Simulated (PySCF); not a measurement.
C$_{3}$H$_{12}$InN, charge +1, doublet, at a GFN2-xTB geometry (such geometries of metal compounds can be far from the true shape) (a state made from the parent by changing its charge; the spin is typed, not shown lowest) (all electrons, no relativity). Base run: PySCF with HF/STO-3G.

Geometry (Å):
```xyz
17

In    -0.2329     0.0002     0.0424
C      0.3502     2.2661     0.2114
H      1.4326     2.3154     0.1937
H     -0.0778     2.6369     1.1355
H     -0.1140     2.6944    -0.6693
C      0.8275    -0.3055     2.1082
H      1.7726     0.2241     2.0849
H      0.9376    -1.3829     2.1585
H      0.1460     0.0805     2.8574
C     -1.8384    -1.0472    -1.0849
H     -2.8092    -0.7559    -0.6897
H     -1.7006    -2.1214    -0.9732
H     -1.7646    -0.7624    -2.1333
N      1.6696    -0.8014    -1.2798
H      1.5719    -1.7978    -1.4702
H      2.5777    -0.6750    -0.8358
H      1.7184    -0.3389    -2.1864
```
Charge +1, spin multiplicity 2.
Orbitals are unrestricted.
All else is at PySCF's defaults.
Base energy -5855.66743 Eh.

Variants of this job, named by their change:

```json
[
 {"change": "base", "ΔE vs base (kcal/mol)": "0.000", "<S^2>": "0.845", "SCF cycles": "16", "outcome": "converged"},
 {"change": "charge = 0; multiplicity = 1", "ΔE vs base (kcal/mol)": "?", "<S^2>": "0.000", "SCF cycles": "8", "outcome": "converged"},
 {"change": "charge = 2; multiplicity = 3; reference = restricted open-shell", "ΔE vs base (kcal/mol)": "-", "<S^2>": "-", "SCF cycles": "50", "outcome": "not converged"},
 {"change": "charge = 2; multiplicity = 3", "ΔE vs base (kcal/mol)": "249.8", "<S^2>": "2.144", "SCF cycles": "13", "outcome": "converged"},
 {"change": "charge = 1; multiplicity = 4", "ΔE vs base (kcal/mol)": "146.5", "<S^2>": "3.816", "SCF cycles": "20", "outcome": "converged"},
 {"change": "charge = 1; multiplicity = 4; reference = restricted open-shell", "ΔE vs base (kcal/mol)": "-", "<S^2>": "-", "SCF cycles": "50", "outcome": "not converged"},
 {"change": "charge = 3; multiplicity = 2", "ΔE vs base (kcal/mol)": "672.6", "<S^2>": "0.755", "SCF cycles": "16", "outcome": "converged"},
 {"change": "reference = restricted open-shell", "ΔE vs base (kcal/mol)": "?", "<S^2>": "0.750", "SCF cycles": "12", "outcome": "converged"},
 {"change": "charge = 1; multiplicity = 6; reference = restricted open-shell", "ΔE vs base (kcal/mol)": "299.1", "<S^2>": "8.750", "SCF cycles": "17", "outcome": "converged"},
 {"change": "charge = 2; multiplicity = 1", "ΔE vs base (kcal/mol)": "300.2", "<S^2>": "0.000", "SCF cycles": "12", "outcome": "converged"},
 {"change": "charge = 1; multiplicity = 6", "ΔE vs base (kcal/mol)": "294.9", "<S^2>": "8.775", "SCF cycles": "19", "outcome": "converged"}
]
```

Problem. Some entries are withheld; supply them.

Solution. 
- charge = 0; multiplicity = 1, ΔE vs base (kcal/mol): -91.6
- reference = restricted open-shell, ΔE vs base (kcal/mol): 9.40

Open shells are given as the SCF converged; they aren't shown to be the lowest states, and a large step between rows can be another state.

All states are at the same geometry, so the differences are vertical. Another spin state of an ion may lie lower. Anions depend strongly on diffuse functions, and one that lies above the neutral species isn't bound at this level. A row whose <S^2> is well above S(S+1) is a mixture of spin states.
